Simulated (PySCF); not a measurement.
PySCF input file for bifluoride (F2H), SMILES F.[F-] (of its parts, which are bonded in the computed structure), charge -1, multiplicity 1, PBE/pcSseg-2. The structure is a stationary point at PBE-D3(BJ)/def2-TZVPD.

```python
import numpy as np
from pyscf import gto, scf, dft
from pyscf.prop.nmr import rks as nmr

mol = gto.M(
    atom='''
    F     0.00000000    0.00000000   -1.16023669
    H     0.00000000    0.00000000    0.00000000
    F     0.00000000    0.00000000    1.16023669
    ''',
    basis='pcSseg-2',
    charge=-1,
    spin=0,
    max_memory=1600,
    verbose=3,
)
mf = dft.RKS(mol, xc='pbe')
mf.grids.level = 3
mf.conv_tol = 1e-10
mf.max_cycle = 100
mf.kernel()
n = nmr.NMR(mf)
n.verbose = 2
n.max_cycle_cphf = 60
sigma = n.kernel()
print('atom   isotropic/ppm   span/ppm')
for i, s in enumerate(sigma):
    w = np.linalg.eigvalsh((s + s.T) / 2)
    print(f'{mol.atom_symbol(i):2s}{i + 1:3d} {w.mean():14.3f} {w[2] - w[0]:11.3f}')
```

Output:

```
converged SCF energy = -200.264735383508
atom   isotropic/ppm   span/ppm
F   1        394.358     134.627
H   2         14.177      52.825
F   3        394.358     134.627
```

The run converged.
